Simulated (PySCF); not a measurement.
## GeH2Cl2O2

The system: GeH2Cl2O2, a small molecule; neutral, singlet. The structure, one conformer, was relaxed in the gas phase by PBE0-D3(BJ)/def2-SVP. No frequency run checks that it is a minimum.

SMILES: [OH][Ge]([OH])([Cl])[Cl]

```xyz
7

Ge    0.033   -0.263    0.113
O     1.006    0.734   -0.949
O    -1.404    0.553    0.697
Cl   -0.484   -1.973   -1.042
Cl    1.127   -0.793    1.859
H     1.483    1.424   -0.471
H    -2.065    0.671    0.003
```
Atom numbers follow the order of the file, from 1.

Shieldings: GIAO PBE0/pcSseg-2. Shifts are against computed references at the same level: H TMS (σ 31.24 ppm). Core levels by delta-SCF with SCAN, pcX-2 on the ionised atom and pcseg-1 elsewhere, spin-free X2C (2p3/2 is the spin-free 2p value less a third of a first-order spin-orbit splitting); from the vacuum level, for chosen atoms.

**Question.** Give the NMR and core-level values of the distinct atoms.

**Answer.** 
```tsv
atoms	bonded to	σ (ppm)	δ (ppm)	core level (eV)
Ge1	2 Cl + 2 O	1284.4	-	-
O2 O3	1 Ge + 1 H	237.1	-	1s 539.07
Cl4 Cl5	1 Ge	853.1	-	2p3/2 206.41
H6 H7	1 O	29.30	1.95	-
```

Values are those of this one static structure; atoms that internal rotation interchanges would show their mean in an NMR spectrum.

**Question.** By CAM-B3LYP/def2-SVPD (TDDFT singlets, Tamm-Dancoff triplets, ionisation by delta-SCF), where does absorption start, and what does vertical ionisation take?

**Answer.** The lowest singlet lies at 6.87 eV (f 0.007), the strongest of the first 6 at 7.73 eV (f 0.093), the lowest triplet at 6.40 eV; vertical ionisation takes 11.98 eV.

Shieldings and excitations lack spin-orbit coupling, which matters at and next to atoms heavier than Zn.

Time and hardware: 3 timed runs behind this (inputs of 7 atoms) took 14 s to 3.6 min of wall time each, on one thread of Intel Xeon Platinum 8259CL. For example: PBE0/pcSseg-2 NMR shielding, 51 s; TDDFT CAM-B3LYP/def2-SVPD, 3.6 min. Each time covers all that its run computed. The hosts were shared with other jobs, which can slow a run.
